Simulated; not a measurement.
Values are calculated unless marked as measured or tabulated.
All-electron atom: the samarium ion Sm2+ in [Xe] 4f5 6s1 (not the ground configuration).

Code: a radial shooting solver on a logarithmic mesh with Libxc functionals. Model: scalar-relativistic Kohn-Sham, LDA (Slater exchange, Perdew-Wang correlation), spin-unpolarised, spherical densities, finite nucleus; Fermi nuclear charge, rms radius 5.0819 fm.

Energy parts (hartree):
part                       energy
total                 -10418.4901
kinetic                11132.7541
electron-nucleus      -25319.7629
Hartree                 3995.7194
exchange-correlation    -227.2008

Orbitals (lengths in bohr, moments of r in powers of bohr; <r^-3> diverges for s and p1/2; r(90%) holds 90 % of the orbital's charge):
orbital	occ.	eigenvalue (hartree)	<r^-3>	r(90%)	<r^4>
1s	2	-1714.343	-	0.0411	1.321e-06
2s	2	-280.9013	-	0.150	0.0002126
2p	6	-250.8070	10150	0.139	0.0001574
3s	2	-62.21340	-	0.374	0.008366
3p	6	-52.80218	2098	0.379	0.008740
3d	10	-40.01964	285.1	0.360	0.007046
4s	2	-13.02664	-	0.831	0.2079
4p	6	-9.92590	466.6	0.891	0.2722
4d	10	-5.57074	52.74	1.00	0.4360
4f	5	-0.89548	6.794	1.55	3.035
5s	2	-2.31456	-	1.98	6.698
5p	6	-1.54292	67.72	2.33	12.62
5d	0	-0.63095	3.959	3.55	67.06
6s	1	-0.59127	-	4.81	231.5
6p	0	-0.42903	10.16	5.78	480.9

The highest occupied level is 6s at -16.089 eV. The configuration is held as typed, so some empty levels lie below it. Summed over all electrons, <r^2> = 49.45 bohr^2, which gives a Langevin (diamagnetic) susceptibility term of -39.2 x 10^-6 cm^3/mol. The density falls to 0.001 e/bohr^3 at r = 4.29 bohr.

Cost: the run behind this needed 0.19 s of wall time on one thread (processor not recorded).
